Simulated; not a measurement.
Reactions of `C=C=C[SeH]`.

Program: an electronic-structure code. Geometries: PBE0-D4/def2-TZVP. ΔE: electronic, gas phase. CBS: MP2 limit from def2 TZ/QZ plus the TZ coupled-cluster correction, frozen cores. This one scheme is used for every species, atoms too. Functionals use def2-TZVPP. Open shells (•) are unrestricted, without spin–orbit coupling. Spin–orbit coupling would lower the free atoms: a little for C; clearly for Se. Elements past krypton have def2 core potentials. Bonds to Se, Sn are less sure, by a few kJ/mol each and by 10 to 20 or more in all where they break to atoms, as the def2 sets lack core-valence functions. Scalar relativity is left out up to krypton. One conformer a species, not always the lowest.

```
                                                        reaction  CCSD(T)/CBS(def2) (kJ/mol)
   `C=C=C[SeH]` + `C=[N][AlH2]` → `[AlH2]/[N]=C\[SeH]` + `C=C=C`                         -37
                                `C=C=C[SeH]` → 3 C• + 4 H• + Se•                        3107
                 `C=C=C[SeH]` + `C1CO1` → `[SeH]C1CO1` + `C=C=C`                           0
     `C=C=C[SeH]` + trifluoromethane → `FC(F)(F)[SeH]` + `C=C=C`                           ?
       `C=C=C[SeH]` + `[SH][SnH3]` → `[SH][SnH2][SeH]` + `C=C=C`                           ?
`C=C=C[SeH]` + trichlorosilane → `Cl[Si](Cl)(Cl)[SeH]` + `C=C=C`                        -104
   `C=C=C[SeH]` + `N=C(O)[SiH3]` → `N=C(O)[SiH2][SeH]` + `C=C=C`                           ?
                            `C=C=C[SeH]` + H₂O → `C=C=CO` + H₂Se                          41
                                      `C=C=C[SeH]` → `C#CC[SeH]`                           5
                              `C=C=C[SeH]` + H₂ → `C=C=C` + H₂Se                         -63
```

Q: Fill in the missing values. (Estimate.)

A: Computed: `C=C=C[SeH]` + trifluoromethane → `FC(F)(F)[SeH]` + `C=C=C`: +22.7 kJ/mol; `C=C=C[SeH]` + `[SH][SnH3]` → `[SH][SnH2][SeH]` + `C=C=C`: -131.7 kJ/mol; `C=C=C[SeH]` + `N=C(O)[SiH3]` → `N=C(O)[SiH2][SeH]` + `C=C=C`: -93.2 kJ/mol.

Largest T1 diagnostic: 0.015, for `C=[N][AlH2]`.

Wall times of runs on species here (2 to 10 atoms): PBE0-D4/def2-TZVPP single point (19 runs), 0.05 to 6.5 s each; PBE0-D4/def2-TZVP relaxation (19 runs), 0.15 s to 1.7 min each; CCSD(T)/def2-TZVPP single point (19 runs), 0.1 s to 4.8 min each; PBE0-D4/def2-TZVP vibrational analysis (18 runs), 0.15 s to 3 min each. They ran on 2 to 4 threads of various AMD EPYC, Arm Neoverse and Intel Xeon processors (where recorded). Some hosts were shared, so the times are rough. The program was a development build.
